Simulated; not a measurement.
Correlation energies from several functionals, in hartree. Species: Hf4+ [Xe] 4f14; Tb4+ [Xe] 4f7. All-electron calculation, non-relativistic Kohn-Sham, r2SCAN, spin-polarised, spherical densities, point nucleus; meta-GGA in the generalised Kohn-Sham scheme. Program: a radial shooting solver on a logarithmic mesh with Libxc functionals. Every spin shell is full or empty, so the densities are truly spherical. Functionals are evaluated on that one density, not self-consistently.

functional     Hf4+     Tb4+
PW92        -7.1735  -6.2280
VWN5        -7.2036  -6.2546
Chachiyo    -7.0945  -6.1461
PBE         -4.1614  -3.5473
P86         -4.6826  -4.0045
AM05        -6.7464  -5.8397
OP (B88)    -3.6664  -3.1732
SCAN        -4.2035  -3.5663

Of two timed runs behind this, the shorter needed 0.22 s of wall time and the longer 0.24 s, on one thread (processor not recorded).
